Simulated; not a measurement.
A set of 12 reactions (substitution), with CCSD(T)/CBS values in kJ/mol:

| reaction | ΔE |
| --- | --- |
| `[NH2][GeH2][CH2]O` + `N[SiH2]N` → `N[SiH2]NCO` + `[NH2][GeH3]` | 29.6 |
| `C[Si](N)(O)Cl` + `BS` → `BSC` + `N[SiH](O)Cl` | 58.1 |
| `[CH3][Ge]([CH3])([Cl])[SeH]` + `NC#CO` → `COC#CN` + `[CH3][GeH]([Cl])[SeH]` | 87.6 |
| `CBC[SeH]` + CH₃SH → `CSC[SeH]` + `BC` | 73.6 |
| `C#C[C]([SiH3])([InH2])O[SiH3]` + `O[SiH3]` → `C#CO[SiH3]` + `[SiH3]O[CH]([SiH3])[InH2]` | 92.9 |
| `Oc1ccc2ccccc2c1` + HI → `Ic1ccc2ccccc2c1` + H₂O | -28.7 |
| `O=CCO` + H₂Se → `OC[SeH]` + `C=O` | 44.9 |
| `CCCC(=O)OC` + `[OH][In]([SH])[SH]` → `C[O][In]([SH])[SH]` + `CCCC(=O)O` | 20.5 |
| `S=C=CCl` + H–F → `FC=C=S` + HCl | 47.3 |
| `CS[S][GeH3]` + `C=C[Si](N)(O)Cl` → `C=C[Si](N)(Cl)OC` + `S[S][GeH3]` | 58.9 |
| `CCC(C)Cl` + H–F → `CCC(C)F` + HCl | 20.3 |
| `C#C[C]([SiH3])([InH2])O[SiH3]` + `[NH2][SnH3]` → `C#C[NH][SnH3]` + `[SiH3]O[CH]([SiH3])[InH2]` | 40.7 |

Gas-phase electronic energies from the program, PBE0-D4/def2-TZVP geometries. CCSD(T)/CBS is the MP2 limit (def2-TZVPP, def2-QZVPP) plus CCSD(T) − MP2 in def2-TZVPP, frozen cores. This one scheme is used for every species. Functionals use def2-TZVPP. B3LYP here is the variant with VWN-RPA as its local correlation; programs differ in this. Elements past krypton have def2 core potentials. For Ge, I, In, Se, Sn outer-core shells are correlated without core-valence functions, which leaves a few kJ/mol of doubt a bond. Scalar relativity is left out up to krypton. Each species was taken in one conformer, which may not be the lowest. Close contacts that the SMILES don't draw, and that count in the energies: Se···B 2.35 Å in `CBC[SeH]`.

(1) Give the mean, mean absolute and largest difference (level minus CCSD(T)/CBS, kJ/mol) for: PBE-D4, r2SCAN-D4, PBE0-D4, B3LYP-D4, r2SCAN, PBE0, B3LYP, HF/def2-TZVPP, MP2/def2-TZVPP, SCS-MP2/def2-TZVPP, CCSD/def2-TZVPP, HF/def2-QZVPP, HF/CBS(def2), CCSD/CBS(def2). (Estimate.)

The largest T1 diagnostic in the set is 0.016, for `FC=C=S` (customary mark 0.02).

CCSD(T)/CBS is a level of theory with its own doubt, and the functionals carry their triple-zeta basis error, so these figures describe this set and don't rank the functionals.

Answers

(1) The program gave:
```csv
level,mean,mean absolute,largest
PBE-D4,-1.6,6.0,19.0
r2SCAN-D4,-0.6,6.7,23.3
PBE0-D4,-1.0,5.9,19.5
B3LYP-D4,-4.3,7.2,17.2
r2SCAN,-1.0,7.3,24.7
PBE0,-2.3,8.4,24.7
B3LYP,-6.7,11.6,26.7
HF/def2-TZVPP,-10.7,17.7,33.2
MP2/def2-TZVPP,2.5,4.8,-11.4
SCS-MP2/def2-TZVPP,-1.9,2.1,-4.9
CCSD/def2-TZVPP,-2.4,5.2,11.4
HF/def2-QZVPP,-11.1,18.0,32.2
HF/CBS(def2),-11.1,18.0,32.1
CCSD/CBS(def2),-1.3,2.5,4.8
```

Wall-clock times of runs on species here (2 to 19 atoms): PBE-D4/def2-TZVPP single point (44 runs), 0.2 to 14 s each on 2 to 4 threads, plus one NVIDIA H100 GPU for 8 of the runs; r2SCAN-D4/def2-TZVPP single point (44 runs), 0.45 to 22 s each on 2 to 4 threads, plus one NVIDIA H100 GPU for 8 of the runs; MP2/def2-QZVPP single point (34 runs), 4.1 to 55 s each on 2 to 4 threads, plus one NVIDIA H100 GPU for 9 of the runs; PBE0-D4/def2-TZVP vibrational analysis (34 runs), 0.8 s to 3.9 min each on 2 to 4 threads, plus one NVIDIA H100 GPU for 2 of the runs. They ran on various AMD EPYC, Arm Neoverse and Intel Xeon processors (where recorded). Some hosts and some GPUs were shared, and the program was a development build.
